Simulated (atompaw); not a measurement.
## Fe (Z = 26): PAW (atompaw) pseudisation with LDA (PW92), scalar-relativistic reference atom.

```json
{"Element": "iron (Fe)", "Generator": "atompaw 4.2.0.5", "Type": "PAW", "Functional": "LDA (PW92)", "Relativity": "scalar-relativistic", "Frozen core": "[Ne]", "Valence charge": "16", "Reference configuration": "3s2 3p6 3d6 4s2 4p0", "Partial waves": "3s (bound): rc 0.95 bohr; 4s (bound): rc 1.60 bohr; 3p (bound): rc 0.85 bohr; 4p (bound, empty): rc 1.55 bohr; 3d (bound): rc 1.60 bohr; 3d channel at 0.75 Ry: rc 1.60 bohr", "Local potential": "troulliermartins scheme with l = 3 at 0 Ry, radius 1.45 bohr", "Core correction": "smooth core density matched at 1.50 bohr", "Augmentation charge": "besselshape compensation charge, radius 1.40 bohr; PAW radius 1.60 bohr; waves and projectors: custom rrkj vanderbiltortho"}
```

Q: Does the generator finish with these settings?

A: No. atompaw 4.2.0.5 stopped with "atompaw: The overlap operator has at least one negative eigenvalue!": the overlap operator built from these waves and projectors is not positive definite.

Time and hardware: the atompaw run behind this lasted 9.7 s of wall time on one thread (processor not recorded).
